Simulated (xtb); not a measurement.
Intended: C$_{2}$H$_{5}$O$_{2}$ (SMILES CC(O)=[OH+]), charge +1, singlet, at a GFN2-xTB geometry, GFN2-xTB (xtb).

Here is a job for xtb.
```
$ xtb mol.xyz --gfn 2 --chrg 1 --uhf 0 --json

# file mol.xyz
9

C    -0.05075687    0.03312616
O     0.11377432    1.30478316   -0.05777828
O    -1.23877575   -0.41055690    0.02708311
H    -1.95695509    0.25637179    0.00329567
C     1.04903561   -0.93384435    0.03298616
H     2.03083415   -0.46821058    0.00540150
H     0.96274621   -1.55815232    0.92681972
H     0.94995395   -1.63357894   -0.80169884
H     1.02375979    1.65406907   -0.07975445
```

The log (banner, timings and long lists left out):

```
########################################################################
[ERROR] Program stopped due to fatal error
-2- reading geometry input 'mol.xyz' failed
-1- Error: Could not parse coordinates from xyz file
 --> mol.xyz:3:31
  |
3 | C    -0.05075687    0.03312616
  |                               ^ expected real value
  |
########################################################################
```

Question: What went wrong, and how is it mended?

Answer: The z coordinate of atom 1 was lost. The program stops before any SCF cycle: `-1- Error: Could not parse coordinates from xyz file`. Mend: give three coordinates.
```diff
-C    -0.05075687    0.03312616
+C     -0.05075687     0.03312616    -0.00106988
```
The mended run converges to -14.51049 Eh.
